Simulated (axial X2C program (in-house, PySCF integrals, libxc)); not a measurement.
# Spin–orbit effects down a group: molecules with Cl, PBE0

All values come from calculations with an in-house all-electron X2C program for linear molecules (integrals from PySCF), spin-free (one-electron X2C) or two-component (2c: spin–orbit coupling with atomic mean-field Coulomb and Gaunt terms, which also bring small scalar terms), in Dyall basis sets with cores contracted in-house; open shells are unrestricted.

Basis sets: At dyall-cv3z, Br dyall-cv3z, Cl dyall-av3z, I dyall-cv3z, Ts dyall-cv3z.

```json
{"molecule": "BrCl", "spin-free state": "M_S = 0, Λ = 0", "Re (Å)": "2.136", "ωe (cm⁻¹)": "458.0", "De (eV)": "2.40", "2c state": "Ω = 0", "Re 2c (Å)": "2.139", "ωe 2c (cm⁻¹)": "455.1", "De 2c (eV)": "2.30"}
{"molecule": "ICl", "spin-free state": "M_S = 0, Λ = 0", "Re (Å)": "2.317", "ωe (cm⁻¹)": "400.8", "De (eV)": "2.40", "2c state": "Ω = 0", "Re 2c (Å)": "2.328", "ωe 2c (cm⁻¹)": "388.8", "De 2c (eV)": "2.19"}
{"molecule": "AtCl", "spin-free state": "?", "Re (Å)": "?", "ωe (cm⁻¹)": "?", "De (eV)": "?", "2c state": "?", "Re 2c (Å)": "?", "ωe 2c (cm⁻¹)": "?", "De 2c (eV)": "?"}
{"molecule": "TsCl", "spin-free state": "M_S = 0, Λ = 0", "Re (Å)": "2.516", "ωe (cm⁻¹)": "344.2", "De (eV)": "2.35", "2c state": "Ω = 0", "Re 2c (Å)": "2.670", "ωe 2c (cm⁻¹)": "280.1", "De 2c (eV)": "2.49"}
```

**Question.** Estimate the 2c Re and ωe of AtCl as the mean of its neighbours in the table.

**Answer.** Re ≈ 2.499 Å, ωe ≈ 334.5 cm⁻¹. The PBE0 runs give the row below, so the estimate misses by 0.022 Å and 14.3 cm⁻¹.

```
molecule  spin-free state  Re (Å)  ωe (cm⁻¹)  De (eV)  2c state  Re 2c (Å)  ωe 2c (cm⁻¹)  De 2c (eV)
    AtCl   M_S = 0, Λ = 0   2.409      368.1     2.34     Ω = 0      2.477         320.2        2.04
```

Each entry is the lowest single determinant of a limited PBE0 search at one distance. De goes to single-determinant-based atoms at the same level (for ions the charge split of lowest energy) and is withheld (n/a) where an atom does not fit its ground term or J level. Main or longest-lived isotopes. Some light 2c atoms are not at their ground J level, so De misses part of their lowering (0.04 eV or less). The functionals have no current term, which raises determinants with orbital currents.

Run times: 8 timed runs behind this (inputs of 2 atoms) took 1.8 to 9.4 s of wall time each (median 6.3 s), on one thread of various Arm Neoverse and Intel Xeon processors. The hosts were shared, so the times are rough.
